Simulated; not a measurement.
Es VIII, configuration [Rn] 5f6 (the NIST ground configuration). Method: Dirac Kohn-Sham, PBE, spin-unpolarised, spherical densities, point nucleus; open shells fill j = l - 1/2 first; computed with a radial shooting solver on a logarithmic mesh with Libxc functionals.

Normalised radial functions P(r) = r R(r) (large component), r in bohr:

```
   r/bohr * 5p3/2, o 5d5/2, + 6p3/2 (the largest magnitude, 1.46, reaches the edge; | marks zero, & curves that meet)
0.0005878                             &
0.0009054                             &
 0.001395                             &
 0.002148                             &
 0.003336                             &*
 0.005138                             o&
 0.007914                             o+ *
  0.01219                             o +  *
  0.01878                             |o +   *
  0.02892                             |  o+   *
  0.04455                             | +  *o
  0.06917                        *  + |         o
   0.1066                  *     +    |       o
   0.1641                        o    |&
   0.2528               o             |      +        *
   0.3894                          &  |o
   0.5998  *                +         |                      o
   0.9239            *                |       +           o
    1.435                          *  |    o             +
     2.21                             &       +
    3.404                             &+
```

5p3/2: eigenvalue -358.63 eV, 3 radial nodes at r = 0.0570, 0.160, 0.374 bohr, <r> = 0.673 bohr, 90 % of the charge inside 0.954 bohr. 5d5/2: eigenvalue -232.55 eV, 2 radial nodes at r = 0.144, 0.385 bohr, <r> = 0.757 bohr, 90 % of the charge inside 1.09 bohr. 6p3/2: eigenvalue -109.27 eV, 4 radial nodes at r = 0.0568, 0.159, 0.359, 0.789 bohr, <r> = 1.46 bohr, 90 % of the charge inside 2.06 bohr.

The calculation behind this needed 0.22 s of wall time on one thread (processor not recorded).
